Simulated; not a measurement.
Species: a nucleus of charge 89.8 with 89 electrons. Configuration: [Rn] 6d1 7s2.

All-electron calculation, scalar-relativistic Kohn-Sham, PBE, spin-polarised, spherical densities, point nucleus; open shells are filled with parallel spins first (spin-orbit coupling, left out, can overturn this in heavy ions). Program: a radial shooting solver on a logarithmic mesh with Libxc functionals.

Energy parts (hartree):
total: -26297.5690
kinetic: 30664.0822
electron-nucleus: -66317.1218
Hartree: 9806.9952
exchange-correlation: -451.5246

Orbitals (lengths in bohr, moments of r in powers of bohr; r(max) is where P^2 peaks):
orbital  occ.  eigenvalue (hartree)       <r^4>   <1/r>    r(max)
1s up       1             -4023.209   2.218e-07   117.9  0.008469
1s down     1             -4023.209   2.218e-07   117.9  0.008469
2s up       1             -745.5410  0.00003076   27.74   0.05008
2s down     1             -745.5404  0.00003076   27.74   0.05008
2p up       3             -624.0350  0.00002744   23.42   0.04255
2p down     3             -624.0345  0.00002744   23.42   0.04255
3s up       1             -186.8313    0.001088   10.24    0.1416
3s down     1             -186.8311    0.001088   10.24    0.1416
3p up       3             -152.9039    0.001279   9.017    0.1438
3p down     3             -152.9037    0.001279   9.017    0.1438
3d up       5             -122.4620   0.0009853   8.390    0.1175
3d down     5             -122.4616   0.0009853   8.390    0.1175
4s up       1             -47.02857     0.02234   4.456    0.3158
4s down     1             -47.02811     0.02234   4.456    0.3158
4p up       3             -35.94087     0.03079   3.939    0.3366
4p down     3             -35.94045     0.03079   3.939    0.3366
4d up       5             -24.43661     0.03918   3.557    0.3401
4d down     5             -24.43610     0.03918   3.557    0.3401
4f up       7             -12.10785     0.04779   3.207    0.2974
4f down     7             -12.10728     0.04779   3.207    0.2974
5s up       1             -10.47296      0.4220   1.985    0.6624
5s down     1             -10.47127      0.4220   1.985    0.6624
5p up       3              -7.10387      0.6972   1.715    0.7358
5p down     3              -7.10232      0.6972   1.715    0.7358
5d up       5              -3.47543       1.498   1.411    0.8385
5d down     5              -3.47405       1.494   1.411    0.8385
6s up       1              -1.86300       10.15  0.8494     1.422
6s down     1              -1.85546       10.02  0.8522     1.420
6p up       3              -1.04796       23.64  0.6830     1.690
6p down     3              -1.03392       23.29  0.6866     1.685
6d up       1              -0.29932       164.4  0.4341     2.399
6d down     0              -0.27988       175.3  0.4317     2.394
7s up       1              -0.32828       375.1  0.3317     3.405
7s down     1              -0.31264       398.7  0.3267     3.431

The highest occupied level is 6d up at -8.145 eV. Summed over all electrons, <r^2> = 92.39 bohr^2, which gives a Langevin (diamagnetic) susceptibility term of -73.2 x 10^-6 cm^3/mol. The density falls to 0.001 e/bohr^3 at r = 5.17 bohr.

Run time: the run behind this took 0.38 s of wall time on one thread (processor not recorded).
